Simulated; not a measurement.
Reactions of `CB(F)[NH][AlH2]`.

Program: an electronic-structure code. Geometries: PBE0-D4/def2-TZVP. ΔE: electronic, gas phase. CCSD(T)/CBS is the MP2 limit (def2-TZVPP, def2-QZVPP) plus CCSD(T) − MP2 in def2-TZVPP, frozen cores. This one scheme is used for every species. For Se outer-core shells are correlated without core-valence functions, which leaves a few kJ/mol of doubt a bond. Scalar relativity is left out up to krypton. Each species was taken in one conformer, which may not be the lowest. Close contacts that the SMILES don't draw, and that count in the energies: Al···F 2.01 Å in `CB(F)[NH][AlH2]`; Al···F 2.00 Å in `FC[S][AlH2]`.

| reaction | MP2/CBS(def2) (kJ/mol) |
| --- | --- |
| `CB(F)[NH][AlH2]` + `C=C[SiH2]S` → `C=C[SiH2][S][AlH2]` + `CB(N)F` | -36 |
| `CB(F)[NH][AlH2]` + H₂ → `CBF` + `[NH2][AlH2]` | 107 |
| `CB(F)[NH][AlH2]` + `O[Si](O)(O)O` → `O[Si](O)(O)[O][AlH2]` + `CB(N)F` | -67 |
| `CB(F)[NH][AlH2]` + `[OH][AlH2]` → `[AlH2][O][AlH2]` + `CB(N)F` | -68 |
| `CB(F)[NH][AlH2]` + `FCS` → `FC[S][AlH2]` + `CB(N)F` | -31 |
| `CB(F)[NH][AlH2]` + `C[SeH]` → `C[Se]B(C)F` + `[NH2][AlH2]` | 45 |
| `CB(F)[NH][AlH2]` + `O[SiH2]O` → `O[SiH2][O][AlH2]` + `CB(N)F` | -67 |
| `CB(F)[NH][AlH2]` + `CC(=O)O` → `CB(F)OC(C)=O` + `[NH2][AlH2]` | 12 |
| `CB(F)[NH][AlH2]` + `CC(C)C` → `CB(C)F` + `CC(C)[NH][AlH2]` | 142 |

Task: Give the CCSD(T)/CBS values in the same order. (Estimate.)

Result: The calculation gave: -33, 103, -67, -67, -29, 49, -67, 10, 139 kJ/mol.

Largest T1 diagnostic: 0.015, for `CC(=O)O`.

Wall times of runs on species here (2 to 15 atoms): PBE0-D4/def2-TZVPP single point (22 runs), 0.05 to 7 s each on 2 to 4 threads, plus one NVIDIA H100 GPU for one of the runs; PBE0-D4/def2-TZVP vibrational analysis (20 runs), 0.15 s to 6 min each on 2 to 4 threads. They ran on various AMD EPYC, Arm Neoverse and Intel Xeon processors (where recorded). Some hosts and some GPUs were shared with other jobs. The program was a development build.
